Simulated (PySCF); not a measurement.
Compound: C5H11OP.
SMILES with atom numbers: `[CH3:1][CH:2]([CH3:3])[P:4]1(=[O:5])[CH2:6][CH2:7]1`

Geometry (GFN2-xTB, Å), atoms numbered from 1 in this order:
```xyz
18
C5H11OP angstrom
C     -1.0441    1.3175   -0.3950
C     -0.8898   -0.1716   -0.6406
C     -1.8195   -1.0135    0.2259
P      0.8156   -0.8067   -0.3167
O      1.0755   -2.1958   -0.7195
C      2.1358    0.4308   -0.2718
C      1.6330   -0.0725    1.1203
H     -0.8056    1.5667    0.6362
H     -0.3970    1.8914   -1.0537
H     -2.0741    1.6147   -0.5857
H     -1.0742   -0.4024   -1.6971
H     -1.6154   -2.0710    0.0649
H     -2.8618   -0.8178   -0.0209
H     -1.6610   -0.7897    1.2801
H      1.9720    1.4760   -0.4841
H      3.1188    0.0863   -0.5642
H      2.3210   -0.7063    1.6636
H      1.1620    0.6702    1.7466
```

NICS is the negative of the GIAO shielding at a point without a nucleus: at the ring centre (0) and 1 Å above and below it (1); zz is the component along the ring normal. Level: GIAO PBE0/pcSseg-1 (PySCF, non-relativistic, gas phase) on the GFN2-xTB geometry, one conformer.

Ring bond lengths (Å), with Mayer bond orders in brackets: P4–C6 1.810 (0.90), C6–C7 1.563 (0.90), C7–P4 1.809 (0.88).

Give the NICS values of each ring in ppm.

| ring | type | NICS(0) | NICS(1), two faces | NICS(1)zz, two faces | rms pucker (Å) | centre to ring atoms, mean (Å) |
| --- | --- | --- | --- | --- | --- | --- |
| P4–C6–C7 | 3-membered ring with P; formal bonds all single | -22.3 | -4.1 / -8.4 | -8.7 / -16.3 | 0.00 | 1.00 |

What do they say, and how far can they be read as aromaticity?

- P4–C6–C7: mean NICS(1)zz -12.5 ppm, shielded. P4, C6, C7 have four or more neighbours; no verdict on aromaticity is drawn. The two faces differ by 7.6 ppm, so no symmetry operation interchanges them. NICS(0) lies 16 ppm below the mean NICS(1).

List the ring angles and the Hirshfeld charges of the ring atoms.

- P4–C6–C7: P4 51.2° (+0.410 e), C6 64.4° (-0.130 e), C7 64.4° (-0.131 e); sum 180.0° against 180° for a flat convex ring.

How shielded are the nuclei of the rings and their hydrogens (means over atoms taken as equivalent)?

```csv
atoms,environment,σ isotropic (ppm),"principal values of the symmetric part, first atom (ppm)"
P4,phosphoryl phosphorus,379.8,"211.4, 232.6, 695.4"
C6 (×2),sp3 carbon bound to phosphorus,178.7,"161.0, 172.4, 197.5"
H15 (×2),methylene hydrogen,30.75,"25.2, 29.1, 37.7"
H16 (×2),methylene hydrogen,30.18,"25.3, 27.0, 38.1"
```

Cost: the PBE0/pcSseg-1 NMR shielding run behind this (18 atoms in its input) needed 73 s on one thread (processor not recorded).
